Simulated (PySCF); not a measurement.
AgCl, charge +1, doublet, at a GFN2-xTB geometry of the parent state (such geometries of metal compounds can be far from the true shape) (a state made from the parent by changing its charge; the spin is typed, not shown lowest) (core potentials on Ag).

Here is a job for PySCF.
```python
from pyscf import gto, scf, dft

mol = gto.Mole()
mol.atom = '''
    Ag   -0.000000   -0.000000   -0.587250
    Cl    0.000000    0.000000    1.623573
'''
mol.basis = 'def2-svp'
mol.ecp = {'Ag': 'def2-svp'}
mol.charge = 1
mol.spin = 1
mol.verbose = 5
mol.build()

mf = dft.UKS(mol)
mf.xc = 'b3lyp'
mf.kernel()
mf.analyze()
```

Q: What does this run give for the HOMO energy, <S^2>, number of basis functions, total energy, nuclear repulsion energy?

A: 
```yaml
HOMO energy: -15.27 eV
"<S^2>": 0.753
number_of_basis_functions: 49
total_energy: -606.7320 Eh
nuclear_repulsion_energy: 77.3125 Eh
```

These values belong to the state on which the SCF converged, which isn't shown to be the lowest.
